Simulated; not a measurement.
Reaction (redistribution): `C[O][Al]([F])[Cl]` + `[SiH3]O[CH2][ZnH]` → `C[O][Al]([F])[O][SiH3]` + `Cl[CH2][ZnH]`

Computed with an electronic-structure code on PBE0-D4/def2-TZVP structures; ΔE is electronic, products minus reactants. CCSD(T)/CBS adds triple-zeta CCSD(T) − MP2 to the extrapolated MP2 energy (def2 sets, frozen cores). DFT in def2-TZVPP. Scalar relativity is left out up to krypton. One conformer a species, not always the lowest.

`C[O][Al]([F])[Cl]`:

Z-matrix (Å, degrees):
```
C
O 1 1.402
H 1 1.096 2 112.4
H 1 1.094 2 109.7 3 -120.6
H 1 1.094 2 109.7 3 120.6
Al 2 1.663 1 136.1 3 -0.2
Cl 6 2.077 2 121.9 1 -0.2
F 6 1.635 2 119.1 1 179.9
```

`[SiH3]O[CH2][ZnH]`:

```xyz
10

Si   -0.431    1.552   -0.761
O    -0.397    0.333    0.342
C     0.419   -0.822    0.098
Zn    0.180   -2.040    1.623
H    -1.350    2.587   -0.231
H    -0.916    1.058   -2.080
H     0.931    2.124   -0.959
H     1.471   -0.524   -0.019
H     0.125   -1.299   -0.848
H    -0.033   -2.969    2.835
```

`C[O][Al]([F])[O][SiH3]`:

Cartesian coordinates in Å:
```
C -1.418 -1.775 0.967
O -0.262 -1.969 0.202
Al 0.835 -0.954 -0.540
F 2.082 -1.636 -1.355
O 0.697 0.708 -0.476
Si 0.801 2.328 -0.565
H -1.294 -2.237 1.952
H -2.273 -2.251 0.476
H -1.654 -0.715 1.113
H 0.479 2.783 -1.943
H -0.165 2.942 0.383
H 2.173 2.777 -0.213
```

`Cl[CH2][ZnH]`:

```xyz
6

Cl    0.293   -1.766   -0.810
C    -0.587   -0.321   -0.181
Zn    0.805    0.894    0.461
H    -1.182    0.065   -1.008
H    -1.267   -0.681    0.590
H     1.939    1.808    0.948
```

```
         level  ΔE (eV)
       PBE0-D4    -0.36
        r2SCAN    -0.39
MP2/def2-TZVPP    -0.44
  HF/CBS(def2)    -0.48
```

**Question.** What does CCSD(T)/CBS give? (Estimate.)

**Answer.** Computed: -0.44 eV. The listed levels differ from it by 0.08, 0.05, 0.00, -0.04 eV.

Largest T1 diagnostic among the species: 0.014.

From PBE to PBE0 (25 % exact exchange), in def2-TZVPP and without D4, ΔE moves by −0.03 eV.

Wall times of runs on species here (6 to 12 atoms): PBE0-D4/def2-TZVPP single point (4 runs), 1.4 to 4.4 s each on 2 to 4 threads, plus one NVIDIA H100 GPU for one of the runs; PBE0-D4/def2-TZVP relaxation (4 runs), 14 to 35 s each on 2 to 4 threads, plus one NVIDIA H100 GPU for one of the runs; CCSD(T)/def2-TZVPP single point (2 runs), 3.7 s to 2.6 min each on 2 threads, plus one NVIDIA H100 GPU for one of the runs; PBE0-D4/def2-TZVP vibrational analysis (3 runs), 59 s to 2.8 min each on 2 to 4 threads. They ran on AMD EPYC 7R13 or Arm Neoverse V2 (where recorded). Some hosts and some GPUs were shared, and the program was a development build.
